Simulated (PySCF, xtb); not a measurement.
C₂H₄BClO₂Si, SMILES OB(O)C#C[SiH2]Cl.

GFN2-xTB run with xtb at its own geometry gives an orbital gap of 4.59 eV and a dipole moment of 2.21 D.

The structure is a stationary point at PBE0-D3(BJ)/def2-SVP. The structure was generated by enumeration, and PubChem lists no compound with its InChIKey, so it may never have been made. Other conformers were not sampled.

Q: What does PySCF with M06-2X/def2-TZVP give? (The exact figures need the calculation; the answer reports its results.)

A: gap 9.41 eV (levels -9.88 and -0.47 eV), dipole 2.10 D.
